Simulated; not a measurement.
Q: Charge is removed step by step from the 3s up level of Mg+, starting from [Ne] 3s(up 1, down 0). All-electron calculation, non-relativistic Kohn-Sham, LDA (Slater exchange, Perdew-Wang correlation), spin-polarised, spherical densities, point nucleus. Program: a radial shooting solver on a logarithmic mesh with Libxc functionals. At the starting occupation the eigenvalue is -11.981 eV. Estimate the energy to remove one whole electron from this level, the eigenvalue at the end, and how far E(n) bends from a straight line.

A: Delta-SCF 15.349 eV; final eigenvalue -17.891 eV; the deviation from the straight line is -0.810 eV at 0.5 electron removed, the largest on the grid computed. Slater's transition state (half an electron removed) gives 15.456 eV. Integrating minus the eigenvalue over the occupation (Janak's theorem) gives 15.345 eV. The mean slope of the eigenvalue, de/dn, is 5.91 eV per electron. Ionisation energy of Mg+ in the NIST Atomic Spectra Database: 15.035 eV (measured).

Timing: 11 timed runs behind this took 0.11 to 0.12 s of wall time each (median 0.12 s), on one thread (processor not recorded).
